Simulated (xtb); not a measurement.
xtb input:

```bash
xtb mol.xyz --gfn 1 --sp --chrg 0 --uhf 1
```
mol.xyz:
```
7

O     -0.41745230     0.01298795    -1.49468275
B     -0.68082157    -0.00807461    -0.24945043
O     -1.76088523    -0.03711081     0.56846873
P      1.24898239     0.01413763     0.50813949
H     -1.55391780    -0.04619388     1.50725522
H      1.84260249    -1.01689412    -0.25023865
H      1.80738763     1.08437943    -0.22214455
```

Question: Which total energy does the run end on?

Answer: -15.08590 Eh (GFN1-xTB).
